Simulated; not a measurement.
Results of a calculation; reference values are marked as such.
Ionisation ladder of nobelium, from No66+ to No87+. Each ion is in the ground configuration listed by NIST, and IE = E(next ion) - E(this ion). Code: a radial shooting solver on a logarithmic mesh with Libxc functionals. Model: Dirac Kohn-Sham, relativistic LDA (MacDonald-Vosko exchange, VWN5 correlation), spin-unpolarised, spherical densities, finite nucleus; open shells fill j = l - 1/2 first; Fermi nuclear charge, rms radius 5.9 fm (estimated from 0.836 A^(1/3) + 0.57 fm).

species      configuration  E (hartree)  IE, Delta-SCF (eV)  -e(HOMO) (eV)   HOMO  IE, NIST (eV)    kind  error (eV)
No66+                 [Kr]  -32852.0026              4851.7         4808.8  4p3/2           4850  theory        +1.7
No67+    [Ar] 3d10 4s2 4p5  -32673.7043              4937.7         4894.7  4p3/2           4930  theory        +7.7
No68+    [Ar] 3d10 4s2 4p4  -32492.2474              5023.8         4980.7  4p3/2           5030  theory        -6.2
No69+    [Ar] 3d10 4s2 4p3  -32307.6258              5110.0         5066.9  4p3/2           5110  theory        0.0
No70+    [Ar] 3d10 4s2 4p2  -32119.8376              5761.6         5713.3  4p1/2           5750  theory       +11.6
No71+    [Ar] 3d10 4s2 4p1  -31908.1013              5858.3         5810.0  4p1/2           5850  theory        +8.3
No72+        [Ar] 3d10 4s2  -31692.8135              6122.7         6076.1  4s1/2           6110  theory       +12.7
No73+        [Ar] 3d10 4s1  -31467.8099              6214.4         6169.0  4s1/2           6210  theory        +4.4
No74+            [Ar] 3d10  -31239.4332              9667.9         9570.8  3d5/2           9680  theory       -12.1
No75+             [Ar] 3d9  -30884.1447              9863.0         9765.2  3d5/2           9860  theory        +3.0
No76+             [Ar] 3d8  -30521.6847             10059.6         9961.1  3d5/2          10060  theory        -0.4
No77+             [Ar] 3d7  -30151.9995             10257.7        10158.4  3d5/2          10270  theory       -12.3
No78+             [Ar] 3d6  -29775.0367             10457.1        10357.2  3d5/2          10470  theory       -12.9
No79+             [Ar] 3d5  -29390.7442             10658.0        10557.3  3d5/2          10660  theory        -2.0
No80+             [Ar] 3d4  -28999.0713             11201.0        11095.1  3d3/2          11200  theory        +1.0
No81+             [Ar] 3d3  -28587.4421             11413.7        11307.1  3d3/2          11410  theory        +3.7
No82+             [Ar] 3d2  -28167.9967             11627.8        11520.5  3d3/2          11630  theory        -2.2
No83+             [Ar] 3d1  -27740.6826             11843.3        11735.3  3d3/2          11840  theory        +3.3
No84+                 [Ar]  -27305.4495             12418.3        12326.8  3p3/2          12420  theory        -1.7
No85+         [Ne] 3s2 3p5  -26849.0868             12601.6        12509.8  3p3/2          12600  theory        +1.6
No86+         [Ne] 3s2 3p4  -26385.9880             12785.2        12693.3  3p3/2          12800  theory       -14.8
No87+         [Ne] 3s2 3p3  -25916.1418             12968.8        12877.0  3p3/2          12980  theory       -11.2

Reference values: NIST Atomic Spectra Database (exp. = measured, semi-emp. = semi-empirical, theory = theoretical value adopted there). The ionisation energy per charge of the ion left behind rises most, in proportion, at No74+ ([Ar] 3d10), from 83.979 to 128.91 eV. Spin polarisation and multiplet splitting are left out, so open shells lie too high by an amount that depends on their filling.

Beside tabulated values, note that spin-unpolarised runs miss the spin-polarisation part of the exchange energy of open shells.

Run times: 23 timed runs behind this took 0.04 to 0.09 s of wall time each (median 0.06 s), on one thread (processor not recorded).
